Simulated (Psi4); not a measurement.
Someone meant to run HF/3-21G run with Psi4 on F6Zr, charge -2, singlet, at a GFN2-xTB geometry (such geometries of metal compounds can be far from the true shape) (all electrons, no relativity) (a gas-phase anion, which may not be bound at this level).

The Psi4 input:
```
memory 2 GB

molecule mol {
-2 1
Zr    0.00000000   -0.00000000   -0.00000000
F     1.22184299   -0.51618369
F    -1.22184299    0.51618369    1.47939569
F    -1.23887202    0.83032195   -1.31290482
F    -0.95929835   -1.72976223   -0.18875067
F     0.95929835    1.72976223    0.18875067
F     1.23887202   -0.83032195    1.31290482
}

set basis 3-21g
set reference rhf
set scf_type pk

energy('scf')
print_variables()
```

It wrote (shortened):

```
Traceback (most recent call last):
  File "psi4", line 375, in <module>
  File "<string>", line 15, in <module>
  File "site-packages/psi4/driver/molutil.py", line 285, in geometry
  File "site-packages/qcelemental/molparse/from_string.py", line 263, in from_string
  File "site-packages/qcelemental/molparse/from_string.py", line 237, in from_string
  File "site-packages/qcelemental/molparse/from_string.py", line 218, in parse_as_psi4_ish

qcelemental.exceptions.MoleculeFormatError: Unprocessable Molecule remnants under [psi4, xyz, xyz+, psi4+]:
F     1.22184299   -0.51618369

Printing out the relevant lines from the Psithon --> Python processed input file:
    from psi4.driver.wrapper_database import database, db, DB_RGT, DB_RXN
    from psi4.driver.wrapper_autofrag import auto_fragments
    psi4_io = core.IOManager.shared_object()
    core.set_memory_bytes(2000000000)

--> mol = geometry("""
    -2 1
    Zr    0.00000000   -0.00000000   -0.00000000
    F     1.22184299   -0.51618369
    F    -1.22184299    0.51618369    1.47939569
    F    -1.23887202    0.83032195   -1.31290482

!------------------------------------------------------------------!
!                                                                  !
!  Unprocessable Molecule remnants under [psi4, xyz, xyz+, psi4+]: !
! F     1.22184299   -0.51618369                                   !
!                                                                  !
!------------------------------------------------------------------!
```

Problem. What went wrong, and how is it mended?

Solution. The z coordinate of atom 2 was lost. The program stops before any SCF cycle: `qcelemental.exceptions.MoleculeFormatError: Unprocessable Molecule remnants under [psi4, xyz, xyz+, psi4+]:`. Mend: give three coordinates.
```diff
 -2 1
-Zr    0.00000000   -0.00000000   -0.00000000
-F     1.22184299   -0.51618369
-F    -1.22184299    0.51618369    1.47939569
-F    -1.23887202    0.83032195   -1.31290482
-F    -0.95929835   -1.72976223   -0.18875067
-F     0.95929835    1.72976223    0.18875067
-F     1.23887202   -0.83032195    1.31290482
+  Zr    0.000000   -0.000000   -0.000000
+  F     1.221843   -0.516184   -1.479396
+  F    -1.221843    0.516184    1.479396
+  F    -1.238872    0.830322   -1.312905
+  F    -0.959298   -1.729762   -0.188751
+  F     0.959298    1.729762    0.188751
+  F     1.238872   -0.830322    1.312905
 }
```
The mended run converges to -4116.02654 Eh.
